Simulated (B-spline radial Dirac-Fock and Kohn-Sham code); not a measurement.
Binding energies of Ra²⁵⁺

System: the Ra²⁵⁺ ion in the configuration [Kr] 4d10 4f14 5s2 5p1; nuclear rms radius 5.7211 fm (A = 226).

Method: Dirac-Fock ΔSCF + Breit + QED. Computed with an atomic code on a B-spline grid. No correlation. Energies are counted from the vacuum level.

All terms are in eV, carry their sign (relaxation lowers the binding energy) and add up to the binding energy; ⟨r⟩ is the mean radius of the orbital in the initial state.

```
subshell  −ε (Koopmans)  relaxation    Gaunt  retardation      QED  binding energy  ⟨r⟩ (bohr)
      1s       105306.5      -86.59  -454.40        43.37  -218.76        104590.1       0.015
      2s        20039.8      -47.09   -54.10         4.13   -35.20         19907.6       0.060
   2p1/2        19292.0      -52.44   -91.63         9.08    -2.05         19155.0       0.049
   2p3/2        16210.7      -47.33   -59.46        13.78    -4.37         16113.3       0.059
      3s         5519.7      -22.03   -10.77         0.83    -8.30          5479.4       0.157
   3p1/2         5181.8      -23.42   -18.23         1.54    -0.73          5140.9       0.148
   3p3/2         4470.9      -20.72   -11.49         2.80    -1.16          4440.3       0.165
   3d3/2         3933.6      -23.99    -8.38         0.85     0.58          3902.7       0.143
   3d5/2         3787.2      -23.08    -5.95         0.92     0.21          3759.3       0.148
      4s         1853.4       -5.44    -2.72         0.24    -2.19          1843.3       0.342
   4p1/2         1701.2       -5.59    -4.49         0.40    -0.15          1691.3       0.341
   4p3/2         1515.5       -4.44    -2.69         0.72    -0.27          1508.8       0.374
   4d3/2         1271.5       -4.68    -1.64         0.17     0.16          1265.5       0.371
   4d5/2         1236.3       -4.33    -1.06         0.19     0.07          1231.2       0.381
   4f5/2          916.9       -4.94    -0.26        -0.01     0.14           911.9       0.370
   4f7/2          908.1       -4.74     0.00        -0.01     0.11           903.5       0.375
      5s          810.3       -0.52    -0.83         0.08    -0.64           808.4       0.678
      5p          719.2       -0.39    -0.97         0.19    -0.06           718.0       0.747
```

For the deepest level, K (1s), the Breit terms make up -0.393 % of the binding energy, QED -0.209 % and orbital relaxation -0.083 %.

Going to the tabulated ground configuration of the next ion removes an electron from O2,3 (5p), computed at 718.0 eV. NIST lists 770 ± 40 eV as the ionisation energy of this species (theoretical), +52.00 eV from the computed value. Where a p, d or f shell is open in either ion the computed value averages over both j values and all terms, while the table refers to the lowest levels; that difference holds spin-orbit splitting (largest in heavy or highly charged ions), term energies where several electrons share open shells, and correlation, and it can reach 10 % or more.
